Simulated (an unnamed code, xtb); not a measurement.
## Ligand exchange: HI + C3H7I → I2 + C3H8

Species: HI (hydrogen iodide), singlet; C3H7I (1-iodopropane) `CCCI`, singlet; I2 (iodine), singlet; C3H8 (propane) `CCC`, singlet. The partners trade H for I: I–H and C–I bonds give way to I–I and C–H.

Shapes, held fixed at every level: PBE0-D4/def2-TZVP. Flexible molecules stand in one conformer, not always the lowest. Programs: unnamed code, xtb 6.7.1. Electronic energies: no zero-point or thermal term.

Q: Estimate ΔE of this reaction.

A: The highest level, CCSD(T)/def2-TZVPP, gives ΔE = -26.5 kJ/mol; the levels span -52.7 to -23.2. The column of differences is taken from that level and isn't an error. No measured value is set beside it here. For atoms past krypton def2 sets carry core potentials with scalar relativity. Outer-core shells of I are correlated, in sets that cover them unevenly. Core time is wall time times threads, on shared x86 and Arm servers, and rough.

| level | kind | ΔE (kJ/mol) | less CCSD(T)/def2-TZVPP | core time (sum over the molecules) |
| --- | --- | --- | --- | --- |
| GFN1-xTB | semi-empirical | -52.7 | -26.2 | – |
| PBE-D4/def2-TZVPP | GGA | -45.3 | -18.8 | 16 s |
| r2SCAN-D4/def2-TZVPP | meta-GGA | -42.0 | -15.5 | 27 s |
| PBE0-D4/def2-TZVPP | global hybrid | -44.8 | -18.3 | 15 s |
| wB97M-V/def2-TZVPP | range-separated hybrid | -41.4 | -14.9 | 57 s |
| wB97X-V/def2-TZVPP | range-separated hybrid | -41.3 | -14.8 | 40 s |
| MP2/def2-TZVPP | perturbation theory | -23.2 | +3.3 | – |
| CCSD/def2-TZVPP | coupled cluster or CI | -29.6 | -3.1 | – |
| CCSD(T)/def2-TZVPP | coupled cluster or CI | -26.5 | 0.0 | 7.8 min |

Timing: 38 timed runs behind this, on 1 to 4 threads of various AMD EPYC, Arm Neoverse and Intel Xeon processors (where recorded). For example: CCSD(T)/def2-TZVPP single point in the unnamed code (4 runs, 2 to 11 atoms), 0.8 s to 3 min each on 2 to 4 threads. Some hosts were shared, so the times are rough. The unnamed code was a development build.
